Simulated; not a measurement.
Reactions of `N[SiH]([SiH3])S`.

Isolated molecules relaxed with PBE0-D4/def2-TZVP; ΔE leaves out vibrations. CCSD(T)/CBS adds triple-zeta CCSD(T) − MP2 to the extrapolated MP2 energy (def2 sets, frozen cores). This one scheme is used for every species. For Br, Ge, Se outer-core shells are correlated without core-valence functions, which leaves a few kJ/mol of doubt a bond. Scalar relativity is left out up to krypton. One conformer a species, not always the lowest.

| reaction | CCSD(T)/CBS(def2) (kJ/mol) |
| --- | --- |
| `N[SiH]([SiH3])S` + silanol → `O[SiH2][SiH]([SiH3])S` + NH₃ | 46 |
| `N[SiH]([SiH3])S` + ethane → `CC[SiH3]` + `N[SiH2]S` | 9 |
| `N[SiH]([SiH3])S` + `C[NH][GeH3]` → `C[N]([SiH3])[GeH3]` + `N[SiH2]S` | ? |
| `N[SiH]([SiH3])S` + `[NH2][AlH2]` → `[AlH2][NH][SiH3]` + `N[SiH2]S` | -53 |
| `N[SiH]([SiH3])S` + `NB[SeH]` → `NB[Se][SiH3]` + `N[SiH2]S` | ? |
| `N[SiH]([SiH3])S` + `C=N[SiH2]C` → `C=N[SiH](C)[SiH3]` + `N[SiH2]S` | 3 |
| `N[SiH]([SiH3])S` + HBr → `N[SiH]([SiH3])Br` + H₂S | -46 |
| `N[SiH]([SiH3])S` + silanol → disiloxane + `N[SiH2]S` | -105 |

(1) Fill in the missing values. (Best estimate.)

Largest T1 diagnostic: 0.013, for `C=N[SiH](C)[SiH3]`.

Answers

(1) The calculation gave: `N[SiH]([SiH3])S` + `C[NH][GeH3]` → `C[N]([SiH3])[GeH3]` + `N[SiH2]S`: -57.3 kJ/mol; `N[SiH]([SiH3])S` + `NB[SeH]` → `NB[Se][SiH3]` + `N[SiH2]S`: -61.3 kJ/mol.

Wall times of runs on species here (2 to 14 atoms): PBE0-D4/def2-TZVP relaxation (19 runs), 0.6 s to 3 min each; PBE0-D4/def2-TZVP vibrational analysis (16 runs), 2.9 s to 9.5 min each. They ran on 2 to 4 threads of various AMD EPYC, Arm Neoverse and Intel Xeon processors (where recorded). Some hosts were shared with other jobs. The program was a development build.
